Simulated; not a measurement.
# A basis-limit estimate, worked out

An elementary step of C2H11NSSi, singlet (C₂H₉NSi (CN(C)[SiH3]) + H₂S → SiH₄S ([SiH3][SH]) + C₂H₇N (CNC); Si–N, H–S broken or loosened, Si–S, N–H formed or tightened). “Start” and “end” are the PBE0-D4/def2-TZVP structures reached by relaxing down either side of its saddle point, with the molecules still in contact.

Computed with an electronic-structure code (basis: def2-TZVPP and def2-QZVPP); correlated methods freeze the cores.

Energies in eV:

| quantity | end | start |
| --- | --- | --- |
| Hartree–Fock, triple zeta (X = 3) | -22398.57443 | -22398.46200 |
| Hartree–Fock, quadruple zeta (X = 4) | -22399.30981 | -22399.21166 |
| MP2 correlation, X = 3 | -24.57220 | -24.47813 |
| MP2 correlation, X = 4 | -26.30528 | -26.18386 |
| CCSD(T) correlation, X = 3 | -27.58297 | -27.49115 |

Work out the step energy at the basis limit: extrapolate Hartree–Fock as E(X) = E∞ + A exp(−7.88 √X) and the MP2 correlation as E(X) = E∞ + B X^−2.97 (the exponents that Neese and Valeev fitted for def2-TZVPP and QZVPP), then add CCSD(T) − MP2 in triple zeta.

Each step is linear, so take the differences first (end − start): Hartree–Fock -0.11243 (X = 3) and -0.09815 (X = 4); MP2 correlation -0.09407 and -0.12142; CCSD(T) correlation -0.09182.
Two points give E∞ = E(4) + w [E(4) − E(3)], with w = 1/(exp(7.88 (2 − √3)) − 1) = 0.1377 for Hartree–Fock and w = 1/((4/3)^2.97 − 1) = 0.7407 for the correlation.
Hartree–Fock: -0.09815 + 0.1377 × 0.01428 = -0.0962 eV.
MP2 correlation: -0.12142 + 0.7407 × (-0.02735) = -0.1417 eV.
CCSD(T) − MP2: -0.09182 − (-0.09407) = 0.0023 eV.
Sum: -0.0962 + (-0.1417) + 0.0023 = -0.2356 eV, or -5.43 kcal/mol. Plain CCSD(T) in triple zeta gives -0.2042 eV, so the larger basis shifts the result by -0.0314 eV.

No T1 diagnostic of these runs exceeds 0.011.

Labels in which every atom is bracketed show which atoms are joined, not bond orders.

For scale, one of the runs: CCSD(T)/def2-TZVPP, 331 basis functions, launched by `dft run in.yaml --threads 8 --pin off --events-out ev --progress --plain --max-ram 19148MiB`. Time: 6.9 min of wall clock on 8 CPU threads of an Intel Xeon; the host was shared. Peak host memory: 14 GiB.
